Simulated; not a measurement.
Reactions of CH$_{7}$FSiSn (`C[SiH2][SnH2][F]`).

Calculated with an electronic-structure code (gas phase, PBE0-D4/def2-TZVP geometries, no zero-point term in ΔE). CCSD(T)/CBS adds triple-zeta CCSD(T) − MP2 to the extrapolated MP2 energy (def2 sets, frozen cores). This one scheme is used for every species. DFT in def2-TZVPP. Elements past krypton have def2 core potentials. For Ge, I, Sn outer-core shells are correlated without core-valence functions, which leaves a few kJ/mol of doubt a bond. Scalar relativity is left out up to krypton. Each species was taken in one conformer, which may not be the lowest.

```csv
reaction,B2PLYP (kJ/mol),CCSD(T)/CBS(def2) (kJ/mol)
`C[SiH2][SnH2][F]` + GeH₄ → `C[SiH2][GeH3]` + `[F][SnH3]`,14,16
`C[SiH2][SnH2][F]` + `[CH3][AlH][OH]` → `C[SiH2][Al]([CH3])[OH]` + `[F][SnH3]`,32,33
`C[SiH2][SnH2][F]` + `ClCCl` → `C[SiH2]C(Cl)Cl` + `[F][SnH3]`,34,33
`C[SiH2][SnH2][F]` + CH₃NH₂ → `C[NH][SnH2][F]` + `C[SiH3]`,19,20
`C[SiH2][SnH2][F]` + `CN[SiH3]` → `C[SiH2]N(C)[SiH3]` + `[F][SnH3]`,-27,-27
`C[SiH2][SnH2][F]` + HI → `[F][SnH2][I]` + `C[SiH3]`,-87,-87
`C[SiH2][SnH2][F]` + `OC(F)(F)F` → `[F][SnH2][O]C(F)(F)F` + `C[SiH3]`,-17,-15
`C[SiH2][SnH2][F]` + `C#CSS` → `C#CSS[SiH2]C` + `[F][SnH3]`,-33,-33
```

Largest T1 diagnostic: 0.014, for `[F][SnH3]`.

Wall-clock times of runs on species here: PBE0-D4/def2-TZVP vibrational analysis (15 runs), 3.6 s to 4.7 min each. They ran on 2 to 4 threads of various AMD EPYC, Arm Neoverse and Intel Xeon processors (where recorded), plus one NVIDIA H100 GPU for one of the runs. Some shared hosts and GPUs; development build.
